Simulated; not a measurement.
Candidate structures and what became of them. BHN, drawn as B=[N]. Multiplicity 2 throughout.

Atoms are numbered as in this geometry, which each start damages in one way:

```xyz
3

B     -0.0308    -0.0001    -0.0004
N      1.2068    -0.0030     0.0123
H     -1.1761     0.0031    -0.0119
```
Charge 0, spin multiplicity 2.

The numbers are results of frozen-core CCSD(T)/def2-TZVP, unrestricted as run, not measurements.

|  | start | first stationary point | final structure | point group | ΔE (kcal/mol) |
|---|---|---|---|---|---|
| A | positions of B1 and N2 exchanged | minimum | lost B–H; formed N–H (bonds: 1 B–N, 1 H–N) | C∞v | 0.0 |
| B | all coordinates scaled by 1.25 | minimum | same bonds | C∞v | 18.2 |
| C | every atom displaced at random, sigma 0.10 A | minimum | same bonds | C∞v | 18.2 |
| D | every atom displaced at random, sigma 0.40 A | minimum | same bonds | C∞v | 18.2 |
| E | bond B1-H3 stretched by 0.5 A | minimum | same bonds | C∞v | 18.2 |

ΔE is the electronic energy of the final structure above the lowest one found. Bonds are judged by distance (1.2 times the sum of covalent radii, 1.32 for bridging hydrogen, 1.5 where pieces are held stiffly; atoms across a flat four-ring of two O, N, S or halogen bridges, and doubly bridged s-block atoms, are not joined). An optimiser finds the nearest stationary point, so a lower structure may exist.
B, C, D, E: This linear structure has bending modes that are not degenerate, as happens for one component of a Π or Δ state; one real determinant describes such a state only in part.
B, C, D, E: The multiplicity was held at 2; other spin states were not compared, and one may lie lower.
